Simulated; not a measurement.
Steps of a relaxation of C$_{2}$H$_{5}$NO$_{2}$Si, SMILES `N=C1OC([SiH3])O1` with RKS PBE0-D4/def2-TZVP.

```sh
$ dft run in.yaml --threads 4 --pin off --events-out ev --progress --plain --max-ram 10444MiB
```

```yaml
crystal:
  periodic: [false, false, false]
  atoms:
    - {symbol: N, position_ang: [2.029780, -1.928122, -0.039860]}
    - {symbol: C, position_ang: [0.967076, -1.274235, 0.086672]}
    - {symbol: O, position_ang: [-0.047853, -1.094440, -0.827901]}
    - {symbol: C, position_ang: [-0.697951, -0.271895, 0.168546]}
    - {symbol: Si, position_ang: [-0.856178, 1.576163, -0.355167]}
    - {symbol: O, position_ang: [0.391517, -0.509698, 1.094686]}
    - {symbol: H, position_ang: [2.612536, -1.893070, 0.805397]}
    - {symbol: H, position_ang: [-1.642034, -0.743256, 0.527984]}
    - {symbol: H, position_ang: [-1.314503, 2.368577, 0.835563]}
    - {symbol: H, position_ang: [0.493909, 2.035034, -0.818083]}
    - {symbol: H, position_ang: [-1.871000, 1.678043, -1.457436]}
basis:
  gaussian: {orbitals: def2-TZVP}
hamiltonian: {xc: pbe0, dispersion: d4}
relax: {f_tol: 0.005, max_steps: 150}
```

Positions (Å) and forces (eV/Å) along the path, 8 of 8 steps:

```xyz
11
step=1 energy=-15607.2434 eV
N     2.030   -1.928   -0.040   -0.711    0.638    0.526
C     0.967   -1.274    0.087    0.238   -0.193   -0.046
O    -0.048   -1.094   -0.828    0.414    0.112    0.864
C    -0.698   -0.272    0.169   -0.177   -0.064    0.080
Si   -0.856    1.576   -0.355    0.017    0.054   -0.017
O     0.392   -0.510    1.095    0.011   -0.412   -0.881
H     2.613   -1.893    0.805   -0.368    0.020   -0.438
H    -1.642   -0.743    0.528    0.558    0.199   -0.188
H    -1.315    2.369    0.836    0.093   -0.193   -0.240
H     0.494    2.035   -0.818   -0.290   -0.110    0.102
H    -1.871    1.678   -1.457    0.216   -0.050    0.238
11
step=2 energy=-15607.2895 eV
N     2.013   -1.918   -0.039   -0.065    0.127    0.205
C     0.962   -1.270    0.086   -0.233    0.101   -0.036
O    -0.045   -1.088   -0.821    0.158    0.046    0.320
C    -0.694   -0.264    0.167    0.021   -0.039    0.014
Si   -0.851    1.573   -0.355   -0.002   -0.059    0.017
O     0.392   -0.508    1.085    0.045   -0.173   -0.338
H     2.588   -1.880    0.800   -0.089   -0.014   -0.143
H    -1.622   -0.736    0.524    0.163    0.068   -0.057
H    -1.308    2.347    0.831    0.022   -0.037   -0.064
H     0.488    2.025   -0.813   -0.073   -0.018    0.025
H    -1.858    1.661   -1.446    0.053   -0.002    0.056
11
step=3 energy=-15607.2949 eV
N     2.007   -1.917   -0.036    0.022   -0.008    0.033
C     0.958   -1.268    0.086   -0.081    0.045   -0.035
O    -0.043   -1.085   -0.818    0.006   -0.008    0.001
C    -0.690   -0.261    0.166    0.032    0.008   -0.003
Si   -0.851    1.569   -0.353    0.001    0.001    0.000
O     0.396   -0.507    1.078    0.022   -0.016    0.000
H     2.579   -1.880    0.800    0.014   -0.010   -0.002
H    -1.611   -0.733    0.523   -0.014   -0.005    0.005
H    -1.309    2.343    0.827   -0.004   -0.003    0.007
H     0.482    2.025   -0.810    0.006    0.003   -0.002
H    -1.854    1.657   -1.442   -0.004   -0.006   -0.004
11
step=4 energy=-15607.2951 eV
N     2.006   -1.918   -0.035    0.003    0.004    0.020
C     0.958   -1.267    0.085   -0.019   -0.003   -0.022
O    -0.043   -1.084   -0.818    0.002   -0.003   -0.007
C    -0.688   -0.260    0.165    0.007    0.005    0.002
Si   -0.850    1.570   -0.354   -0.002   -0.002    0.001
O     0.398   -0.506    1.077    0.011    0.000    0.009
H     2.578   -1.882    0.800    0.006   -0.005   -0.003
H    -1.610   -0.731    0.524   -0.005   -0.001    0.002
H    -1.311    2.341    0.828   -0.002    0.001    0.001
H     0.482    2.027   -0.810    0.000    0.004    0.000
H    -1.855    1.654   -1.442    0.000   -0.001   -0.001
11
step=5 energy=-15607.2951 eV
N     2.005   -1.922   -0.035    0.004   -0.003    0.011
C     0.958   -1.269    0.084   -0.012    0.007   -0.009
O    -0.043   -1.085   -0.818   -0.004    0.001   -0.010
C    -0.686   -0.259    0.166   -0.002    0.004    0.003
Si   -0.852    1.571   -0.354    0.013   -0.002   -0.003
O     0.401   -0.505    1.076    0.005    0.004    0.007
H     2.578   -1.886    0.800    0.006   -0.004   -0.002
H    -1.608   -0.727    0.526   -0.005   -0.011    0.003
H    -1.316    2.340    0.827   -0.003    0.001    0.004
H     0.480    2.031   -0.807    0.002    0.008   -0.002
H    -1.854    1.654   -1.444   -0.003   -0.004   -0.001
11
step=6 energy=-15607.2952 eV
N     2.003   -1.926   -0.034   -0.008    0.000   -0.001
C     0.958   -1.271    0.084    0.023   -0.004    0.004
O    -0.042   -1.085   -0.818   -0.006   -0.001   -0.004
C    -0.683   -0.257    0.166   -0.001    0.010    0.001
Si   -0.851    1.572   -0.354   -0.004    0.005   -0.003
O     0.404   -0.504    1.076   -0.006    0.000    0.004
H     2.578   -1.891    0.800    0.000   -0.001   -0.001
H    -1.605   -0.725    0.528    0.002   -0.003   -0.001
H    -1.321    2.339    0.826    0.000    0.000    0.002
H     0.478    2.043   -0.807    0.001   -0.005    0.001
H    -1.853    1.649   -1.445    0.000   -0.002   -0.002
11
step=7 energy=-15607.2952 eV
N     2.003   -1.927   -0.035   -0.005    0.000   -0.001
C     0.959   -1.270    0.084    0.008   -0.001    0.003
O    -0.042   -1.084   -0.818    0.000    0.000   -0.001
C    -0.683   -0.256    0.166   -0.002    0.003    0.001
Si   -0.852    1.573   -0.354    0.000   -0.003    0.000
O     0.405   -0.504    1.076   -0.003    0.000   -0.002
H     2.577   -1.892    0.800    0.000   -0.001   -0.001
H    -1.605   -0.726    0.528    0.002   -0.001    0.000
H    -1.322    2.339    0.826    0.000    0.001   -0.001
H     0.478    2.041   -0.806   -0.001    0.000    0.000
H    -1.853    1.648   -1.446    0.000    0.001    0.000
11
step=8 energy=-15607.2952 eV
N     2.003   -1.927   -0.035   -0.002    0.001   -0.001
C     0.959   -1.270    0.084    0.001   -0.001    0.003
O    -0.042   -1.084   -0.818    0.002    0.001   -0.001
C    -0.683   -0.256    0.167   -0.002   -0.001    0.001
Si   -0.852    1.573   -0.354    0.000   -0.001    0.000
O     0.405   -0.503    1.076   -0.001    0.001   -0.002
H     2.577   -1.893    0.799    0.001    0.000   -0.001
H    -1.604   -0.726    0.528    0.001    0.000    0.000
H    -1.323    2.340    0.825    0.000    0.000   -0.001
H     0.478    2.041   -0.806    0.000    0.001    0.000
H    -1.853    1.648   -1.446    0.000    0.000    0.000
```

It took 37 s on 4 threads of an Arm Neoverse V1 on a shared host, with 0.61 GiB of host memory at the peak.
